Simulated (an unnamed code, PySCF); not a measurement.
Isomers of H4B2Si. All species are isolated molecules in the gas phase. One relaxed conformer stands for each flexible species; it need not be the lowest. Strings in code marks are SMILES.

Quantity: vertical ionisation energy (energy after one electron is removed minus that of the parent at the parent's geometry), in eV. The restricted reference of `[H]/B=[SiH]\B` and `BB=[SiH2]` is unstable towards unrestricted orbitals.

Level 1: B3LYP-D3(BJ)/def2-TZVP (PySCF)
Level 2: PBE-D3(BJ)/def2-TZVP // B3LYP-D3(BJ)/def2-TZVP (PySCF)
Level 3: minus the HOMO energy of HF/3-21G // B3LYP-D3(BJ)/def2-TZVP (PySCF)
Level 4: HF/cc-pVQZ // B3LYP-D3(BJ)/def2-TZVP (unnamed code)

```json
[
 {"species": "`B1B[SiH2]1`", "level 1": "9.03", "level 2": "9.12", "level 3": "8.66", "level 4": "?"},
 {"species": "`[H]/B=[SiH]\\B`", "level 1": "8.28", "level 2": "8.38", "level 3": "?", "level 4": "6.86"},
 {"species": "`BB=[SiH2]`", "level 1": "8.30", "level 2": "8.36", "level 3": "7.87", "level 4": "?"}
]
```

Fill in the missing entries.


- `B1B[SiH2]1`, level 4: 7.66
- `[H]/B=[SiH]\B`, level 3: 7.75
- `BB=[SiH2]`, level 4: 6.92
